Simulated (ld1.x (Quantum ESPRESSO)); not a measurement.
**Gd (Z = 64): PAW pseudisation with Wu–Cohen, scalar-relativistic reference atom.**

gadolinium, PAW, made with ld1.x (Quantum ESPRESSO) 7.5 (Wu–Cohen, scalar-relativistic). Core [Kr] 4d10, reference 4f7 5s2 5p6 5d0 6s0 6p0 (charge +3). Waves: 5s (bound): rcut 1.85, rcutus 2.45 bohr; 6s (bound, empty): rcut 1.85, rcutus 2.45 bohr; 5p (bound): rcut 1.95, rcutus 2.20 bohr; 6p (bound, empty): rcut 1.95, rcutus 2.20 bohr; 5d (bound, empty): rcut 2.60, rcutus 3.35 bohr; 5d channel at 1.25 Ry: rcut 2.60, rcutus 3.35 bohr; 4f (bound): rcut 1.05, rcutus 1.25 bohr; 4f channel at -2.05 Ry: rcut 1.05, rcutus 1.25 bohr. Local part: all-electron potential smoothed inside 2.90 bohr (lloc = -1). Core correction: Bessel-smoothed model core inside 0.95 bohr. Augmentation charge: PSQ, inside the norm-conserving radii.

All-electron outer shells of the reference configuration (Wu–Cohen, scalar-relativistic, ld1.x):

```json
{"shell": "4p", "level (eV)": "-301.31", "outermost node (bohr)": "0.29", "outermost maximum (bohr)": "0.54"}
{"shell": "4d", "level (eV)": "-172.74", "outermost node (bohr)": "0.27", "outermost maximum (bohr)": "0.56"}
{"shell": "5s", "level (eV)": "-74.74", "outermost node (bohr)": "0.65", "outermost maximum (bohr)": "1.20"}
{"shell": "5p", "level (eV)": "-51.89", "outermost node (bohr)": "0.70", "outermost maximum (bohr)": "1.35"}
{"shell": "4f", "level (eV)": "-33.75", "outermost node (bohr)": "–", "outermost maximum (bohr)": "0.56"}
{"shell": "5d", "level (eV)": "-24.66", "outermost node (bohr)": "0.79", "outermost maximum (bohr)": "1.81"}
{"shell": "6s", "level (eV)": "-22.38", "outermost node (bohr)": "1.56", "outermost maximum (bohr)": "2.90"}
{"shell": "6p", "level (eV)": "-17.02", "outermost node (bohr)": "1.81", "outermost maximum (bohr)": "3.42"}
```

Calculated quality:

```
Cutoffs needed                            : 120 Ry and 200 Ry (the cutoffs (Ry, on a coarse ladder) from which the occupation-weighted sum of valence levels, in a spherical-Bessel basis at the reference potential, stays within 10 and 1 mRy of its value at 400 Ry)
Ghost test                                : no extra level below or beside the all-electron valence levels (s, p, d, f tested) (spherical-Bessel basis up to 400 Ry, 20 bohr box)
Configuration tests                       : test run stopped at test 1 of 7 (negative rho)
Lowest eigenvalue of the overlap operator : 0.15 (s channel)
Density cutoff estimated by the generator : 530 Ry
```

Generation and tests took about 1.3 s on one core of a shared server CPU.
